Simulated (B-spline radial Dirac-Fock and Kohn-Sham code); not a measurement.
Form factor and incoherent scattering function of Fm⁸¹⁺

System: Fm⁸¹⁺, configuration [Ar] 3d1.

Method: Dirac-Fock orbitals of the configuration average with a finite nucleus. Computed with a radial finite-basis atomic code. f₀ is the Fourier transform of the spherical electron density, S the Waller-Hartree incoherent function, and s = sin θ/λ. The electron scattering factor follows from the Mott-Bethe formula f_e = 0.023934 Å⁻¹·(Z − f₀)/s².

```tsv
s (Å⁻¹)	f₀	S	f_e (Å)
0	19.000	0.000	–
0.07	18.993	0.007	395.676
0.08	18.991	0.009	302.947
0.1	18.986	0.015	193.898
0.13	18.977	0.025	114.746
0.16	18.965	0.038	75.761
0.21	18.940	0.065	43.993
0.26	18.909	0.099	28.711
0.32	18.862	0.150	18.964
0.41	18.774	0.245	11.565
0.51	18.652	0.375	7.485
0.64	18.457	0.583	4.765
0.8	18.162	0.893	3.060
1.01	17.692	1.377	1.931
1.26	17.026	2.043	1.251
1.58	16.043	2.988	0.805
1.98	14.684	4.227	0.521
2.49	12.898	5.767	0.336
3.12	10.850	7.474	0.219
3.91	8.793	9.243	0.143
4.9	7.087	10.931	0.093
6.14	5.872	12.438	0.060
7.7	4.884	13.818	0.038
```

f₀ starts at the number of electrons, 19, and has fallen to half at s ≈ 3.64 Å⁻¹. The sum of ⟨r²⟩ over the electrons is 0.1840 bohr². For an ion f_e diverges as s goes to zero, because of the net charge.
